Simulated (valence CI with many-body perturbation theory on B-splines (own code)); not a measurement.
Results of a calculation; reference values are marked as such.
## Fl108+: what the settings do

Level of theory: relativistic CI+MBPT: four valence electrons over a frozen Dirac-Fock core [He], a basis of 6 s, 6 p, 5 d, 3 f, 1 g functions for each j, with the one-electron correlation potential Σ1, the two-electron term Σ2, the three-electron term Σ3, Breit, model QED; selected CI, second order for the rest, scaled by the run's own slope (own B-spline code, finite nucleus).

No measured spectrum was set against this ion. As an estimate, large intervals hold to a few tenths of a per cent, small ones and those within an open d or f shell to about a per cent. The start configuration was taken from a lighter ion of the sequence.

The reference run has the lowest level (2s^2 2p1/2^2) J=0 and an ionisation energy of 55274.0 eV. Its largest variational space holds 7266 state functions.

Levels are named by their leading jj configuration (3d3/2^4 stands for four electrons in 3d with j = 3/2), which in mixed levels can hold well under half, so a name can repeat and another be missing. Letters in brackets count levels of one name in rising energy.

Changed runs:
A. correlating orbitals by l 3 3 3 2 1 → 4 4 3 0 0
B. scale of Σ1 1 → 0.9
C. size limit of the variational space 10000 → 1500; scale of Σ1 1 → 0.8
D. scale of Σ1 1 → -1 (bad on purpose)

Excitation energies of the reference run in eV, and shifts in cm⁻¹:

```tsv
Level	Reference	A	B	C	D
(2s^2 2p1/2 2p3/2) J=1	12425	-990	-935	-1900	-18698
(2s^2 2p1/2 2p3/2) J=2	12432	-200	-934	-1901	-18686
(2s 2p1/2^2 2p3/2) J=2	12947	-1256	-22	-83	-448
(2s 2p1/2^2 2p3/2) J=1	13120	+44	-23	-120	-457
(2s^2 2p3/2^2) J=2	25006	-963	-1864	-3750	-37278
(2s^2 2p3/2^2) J=0	25131	-288	-1865	-3733	-37298
(2s 2p1/2 2p3/2^2) J=2 [a]	25364	-1944	-961	-1946	-19226
(2s 2p1/2 2p3/2^2) J=3	25397	-1212	-959	-1939	-19179
(2s 2p1/2 2p3/2^2) J=0	25566	-149	-963	-1929	-19260
(2s 2p1/2 2p3/2^2) J=2 [b]	25598	+401	-960	-1963	-19210
(2s 2p1/2 2p3/2^2) J=1 [a]	25602	-535	-960	-1966	-19207
(2s 2p1/2 2p3/2^2) J=1 [b]	25605	-402	-960	-1968	-19207
Ionisation energy (eV)	55274.0	-0.33	-0.14	-0.29	-2.9
```

Cost: 5 timed runs behind this took 2.9 to 5.1 s of wall time each (median 4.7 s), on one thread of AMD EPYC 7R43 (Zen 3). The hosts were shared, so the times are rough.
